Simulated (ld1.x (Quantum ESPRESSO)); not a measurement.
# Pseudopotential generation for samarium: PAW, PBE, scalar-relativistic.

```json
{"Element": "Sm", "Generator": "ld1.x (Quantum ESPRESSO) 7.5", "Type": "PAW", "Functional": "PBE", "Relativity": "scalar-relativistic", "Frozen core": "[Kr] 4d10", "Valence charge": "16", "Reference configuration": "4f6 5s2 5p6 5d0 6s1 6p0 (charge +1)", "Partial waves": "5s (bound): rcut 1.80, rcutus 2.00 bohr; 6s (bound): rcut 1.80, rcutus 2.00 bohr; 5p (bound): rcut 2.15, rcutus 2.90 bohr; 6p (bound, empty): rcut 2.15, rcutus 2.90 bohr; 5d (bound, empty): rcut 2.10, rcutus 2.85 bohr; 5d channel at 0.4 Ry: rcut 2.10, rcutus 2.85 bohr; 4f (bound): rcut 0.85, rcutus 1.20 bohr; 4f channel at 1.95 Ry: rcut 0.85, rcutus 1.20 bohr", "Local potential": "all-electron potential smoothed inside 2.15 bohr (lloc = -1)", "Core correction": "a·sin(br)/r model core inside 0.95 bohr", "Augmentation charge": "PSQ, inside the norm-conserving radii"}
```

(1) Is a potential produced?

## Answers

(1) No. ld1.x (Quantum ESPRESSO) 7.5 stopped with "new_paw_hamiltonian: negative rho": the spherical valence density built from the smooth waves and the augmentation charge turned negative at some radius.

Timing: the calculation behind this lasted 0.19 s of wall time on one thread (processor not recorded).
